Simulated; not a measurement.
C₃H₁₂AsIn, charge -1, doublet, at the geometry of the source list (a state made from the parent by changing its charge; the spin is typed, not shown lowest) (core potentials on In) (a gas-phase anion, which may not be bound at this level); HF/def2-SVP.

Input for the program:
Input:
```yaml
crystal:
  periodic: [false, false, false]
  atoms:
    - {symbol: In, position_ang: [0.06800000, 0.43760000, 0.80770000]}
    - {symbol: C, position_ang: [2.29200000, 0.47700000, 0.60500000]}
    - {symbol: H, position_ang: [2.70570000, -0.51210000, 0.79990000]}
    - {symbol: H, position_ang: [2.74940000, 1.18710000, 1.29310000]}
    - {symbol: H, position_ang: [2.54790000, 0.77200000, -0.41210000]}
    - {symbol: C, position_ang: [-0.95010000, -1.25880000, 1.85050000]}
    - {symbol: H, position_ang: [-1.33480000, -1.93960000, 1.09290000]}
    - {symbol: H, position_ang: [-1.78440000, -0.91460000, 2.46100000]}
    - {symbol: H, position_ang: [-0.25290000, -1.80350000, 2.48470000]}
    - {symbol: C, position_ang: [-1.15000000, 2.10770000, -0.04720000]}
    - {symbol: H, position_ang: [-1.97940000, 2.37910000, 0.60560000]}
    - {symbol: H, position_ang: [-1.55730000, 1.77670000, -1.00210000]}
    - {symbol: H, position_ang: [-0.53670000, 2.99090000, -0.21900000]}
    - {symbol: As, position_ang: [-0.14720000, -1.12860000, -1.99380000]}
    - {symbol: H, position_ang: [0.74230000, -2.21150000, -2.52250000]}
    - {symbol: H, position_ang: [-0.07770000, -0.45570000, -3.32970000]}
    - {symbol: H, position_ang: [-1.33480000, -1.90360000, -2.47380000]}
basis:
  gaussian:
    orbitals: def2-SVP
    fitting: {mean_field: def2-universal-JKFIT}
hamiltonian:
  xc: hf
total_charge: -1
magnetization: {spin_polarized: true, initial_magnetization: 1}
```

What does the program print? Leave out banner, timings and long lists.


```
Functional definition: HF
925 factors; integrals over basis functions are off by at most 3.3e-1 eV
mean field evaluation 1: about -69207.5594 eV, gradient 2.4e1 eV
mean field evaluation 2: about -69211.2100 eV, gradient 1.1e1 eV
mean field evaluation 4: about -69212.3830 eV, gradient 1.5e0 eV
mean field evaluation 8: about -69212.6262 eV, gradient 2.1e-1 eV
mean field evaluation 16: about -69211.6289 eV, gradient 1.4e0 eV
mean field evaluation 32: about -69211.7787 eV, gradient 7.4e-1 eV
mean field evaluation 64: about -69211.2103 eV, gradient 1.1e1 eV
mean field -69212.62823590 eV, -2543.5171736649 hartree, gradient 2.0e-5 eV, S^2 0.753809; 3 other end points of the search recorded, 0 dependent functions left out
reference -69212.62823590 eV, -2543.5171736649 hartree; 43, 42 occupied and 117, 118 virtual orbitals, 925 factors
Total energy: -69212.62823590 eV, -2543.5171736649 hartree
```
